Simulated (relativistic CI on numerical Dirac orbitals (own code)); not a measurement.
Energy levels of Th IV

Calculated at this level of theory: Dirac-Coulomb-Breit CI, KLI orbitals optimised for each configuration, a model potential for QED, valence Slater integrals scaled by 0.85, P86 correlation energy added to each configuration (own radial code, finite nucleus).

CI space (outside the closed core [Xe] 4f14 5d10 6s2): 5f6p⁶, 6p⁶6d, 6p⁶7s, 6p⁶7p, 6p⁶5g, 6p⁶8s, 6p⁶7d, 5f6p⁵6d, 6p⁶6f, 6p⁶8p, 6p⁶9s, 6p⁶8d, 6p⁶7f, 6p⁶9p, 6p⁶10s, 6p⁶10p, 5f6p⁵6f, 5f²6p⁵, 5f6p⁵7s, 5f6p⁵7p. Double excitations out of closed p, d and f shells are left out; levels of such configurations are missing from the list, as are those of other unlisted configurations, and high levels can miss mixing partners.

The lowest level is 5f6p⁶ ²F°5/2, with 99 % of that term; Hund's rules for 5f6p⁶ give ²F° with J = 5/2, in agreement.

| No. | Configuration | Term | J | E (cm⁻¹) | % | Next component (%) | Landé g | jj configuration (%) |
| --- | --- | --- | --- | --- | --- | --- | --- | --- |
| 1 | 5f6p⁶ | ²F° | 5/2 | 0.0 | 99 | 1 5f²6p⁵ ²F° | 0.856 | 5f5/2 (99) |
| 2 | 5f6p⁶ | ²F° | 7/2 | 3789.6 | 99 | 1 5f²6p⁵ ²F° | 1.143 | 5f7/2 (99) |
| 3 | 6p⁶6d | ²D | 3/2 | 4257.3 | 99 | 1 5f6p⁵6d ²D | 0.799 | 6d3/2 (99) |
| 4 | 6p⁶6d | ²D | 5/2 | 8684.4 | 99 | 1 5f6p⁵6d ²D | 1.200 | 6d5/2 (99) |
| 5 | 6p⁶7s | ²S | 1/2 | 22026.8 | 100 |  | 2.002 | 7s (100) |
| 6 | 6p⁶7p | ²P° | 1/2 | 58971.8 | 100 |  | 0.666 | 7p1/2 (100) |
| 7 | 6p⁶7p | ²P° | 3/2 | 70409.1 | 100 |  | 1.334 | 7p3/2 (100) |
| 8 | 6p⁶7d | ²D | 3/2 | 115626.9 | 99 | 1 5f6p⁵6d ²D | 0.800 | 7d3/2 (99) |
| 9 | 6p⁶8s | ²S | 1/2 | 115846.0 | 100 |  | 2.002 | 8s (100) |
| 10 | 6p⁶7d | ²D | 5/2 | 117255.2 | 99 | 1 5f6p⁵6d ²D | 1.200 | 7d5/2 (99) |
| 11 | 6p⁶6f | ²F° | 5/2 | 124723.6 | 100 |  | 0.857 | 6f5/2 (100) |
| 12 | 6p⁶6f | ²F° | 7/2 | 125142.3 | 100 |  | 1.143 | 6f7/2 (100) |
| 13 | 6p⁶8p | ²P° | 1/2 | 131375.2 | 100 |  | 0.666 | 8p1/2 (100) |
| 14 | 6p⁶8p | ²P° | 3/2 | 136172.2 | 100 |  | 1.334 | 8p3/2 (100) |
| 15 | 5f6p⁵6d | ⁴G | 5/2 | 139781.0 | 94 | 5 ²F | 0.590 | 5f5/2 6p3/2^3 6d3/2 (92) |
| 16 | 5f6p⁵6d | ⁴G | 7/2 | 144263.3 | 84 | 8 ⁴H | 0.969 | 5f5/2 6p3/2^3 6d3/2 (48) |
| 17 | 5f²6p⁵ | ⁴G° | 5/2 | 144663.1 | 91 | 6 ²F° | 0.601 | 5f5/2^2 6p3/2^3 (85) |
| 18 | 5f²6p⁵ | ⁴G° | 7/2 | 147331.0 | 80 | 9 ⁴H° | 0.970 | 5f5/2 5f7/2 6p3/2^3 (51) |
| 19 | 5f6p⁵6d | ⁴D | 1/2 | 148328.1 | 88 | 10 ²P | 0.123 | 5f5/2 6p3/2^3 6d3/2 (80) |
| 20 | 5f6p⁵6d | ⁴D | 3/2 | 148636.8 | 61 | 27 ⁴F | 0.979 | 5f5/2 6p3/2^3 6d3/2 (67) |
| 21 | 5f6p⁵6d | ⁴G | 9/2 | 148879.3 | 73 | 10 ⁴F | 1.159 | 5f7/2 6p3/2^3 6d3/2 (45) |
| 22 | 5f6p⁵6d | ⁴F | 5/2 | 149344.1 | 33 | 22 ²F | 1.024 | 5f5/2 6p3/2^3 6d3/2 (67) |
| 23 | 5f6p⁵6d | ⁴D | 5/2 | 150127.4 | 44 | 37 ²F | 1.127 | 5f5/2 6p3/2^3 6d5/2 (71) |
| 24 | 5f²6p⁵ | ⁴G° | 9/2 | 150259.3 | 72 | 13 ⁴H° | 1.148 | 5f5/2 5f7/2 6p3/2^3 (84) |
| 25 | 5f6p⁵6d | ⁴F | 3/2 | 150391.2 | 82 | 10 ⁴D | 0.515 | 5f5/2 6p3/2^3 6d3/2 (76) |
| 26 | 5f6p⁵6d | ²F | 7/2 | 150625.4 | 36 | 33 ⁴D | 1.191 | 5f7/2 6p3/2^3 6d3/2 (50) |
| 27 | 5f6p⁵6d | ²H | 11/2 | 150838.2 | 45 | 23 ⁴I | 1.038 | 5f5/2 6p3/2^3 6d3/2 (83) |
| 28 | 5f6p⁵6d | ⁴F | 7/2 | 151702.6 | 42 | 21 ⁴G | 1.160 | 5f5/2 6p3/2^3 6d5/2 (31) |
| 29 | 5f6p⁵6d | ⁴I | 13/2 | 151874.7 | 78 | 19 ²I | 1.106 | 5f5/2 6p3/2^3 6d5/2 (53) |
| 30 | 5f6p⁵6d | ⁴F | 5/2 | 152289.0 | 70 | 11 ⁴G | 0.990 | 5f5/2 6p3/2^3 6d3/2 (53) |

Energies count from the lowest computed level; ° marks odd parity. Filled j subshells are mostly left out of the jj labels.

The mean weight of the leading LS term, summed over parents, in these 30 levels is 82 %, and that of the leading jj configuration (from the same eigenvectors) 81 %.

Correlation outside the listed configurations is missing or only estimated: errors of thousands of cm⁻¹ between configurations and terms are usual at this charge. Rates and lifetimes follow the computed energies and can be off by large factors. The fine structure of a lone outer electron comes out too small, for d and f at times inverted, and misplaced configurations move strength between like terms. 19 of the 22 excited levels that our extract of the measured tables holds in this range could be paired (the sources list more); they are missed by 3185 cm⁻¹ on average and 5802 at most, and levels without a partner can miss by more.

LS names give the leading component of a level, which can be under half, so a name can repeat, a term be missing and a line seem to break the LS rules.

Run time: the run behind this needed 2.9 s of wall time on one thread of Arm Neoverse V1. The host was shared, so the time is rough.
